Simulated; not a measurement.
Values are calculated unless marked as measured or tabulated.
Mt, configuration [Rn] 5f14 6d7 7s2 (a chosen configuration; the ground configuration is not known). Code: a radial shooting solver on a logarithmic mesh with Libxc functionals. Model: scalar-relativistic Kohn-Sham, SCAN, spin-polarised, spherical densities, finite nucleus; open shells are filled with parallel spins first (spin-orbit coupling, left out, can overturn this in heavy ions); meta-GGA in the generalised Kohn-Sham scheme; Fermi nuclear charge, rms radius 6.02 fm (estimated from 0.836 A^(1/3) + 0.57 fm).

Unscreened Slater integrals over Kohn-Sham orbitals (cm^-1). They are taken over the spin-up orbitals.

| integral | value |
|---|---|
| F0(6d,6d) | 101400 |
| F2(6d,6d) | 52728 |
| F4(6d,6d) | 34813 |
| F0(6d,7s) | 83050 |
| G2(6d,7s) | 30205 |
| F0(6d,5f) | 129330 |
| F2(6d,5f) | 36397 |
| F4(6d,5f) | 17787 |
| G1(6d,5f) | 12931 |
| G3(6d,5f) | 11245 |
| G5(6d,5f) | 8959.4 |
| F0(7s,7s) | 73860 |
| F0(7s,5f) | 94813 |
| G3(7s,5f) | 3753.6 |
| F0(5f,5f) | 255590 |
| F2(5f,5f) | 129670 |
| F4(5f,5f) | 86166 |
| F6(5f,5f) | 63912 |

Derived for the open shells (J is the average intra-shell exchange parameter used in DFT+U). 6d: Racah B = F2/49 - 5 F4/441 = 681.4 cm^-1, C = 35 F4/441 = 2763 cm^-1, C/B = 4.05, F4/F2 = 0.660, J = (F2 + F4)/14 = 6253 cm^-1.

Timing: the calculation behind this took 0.35 s on one thread (processor not recorded).
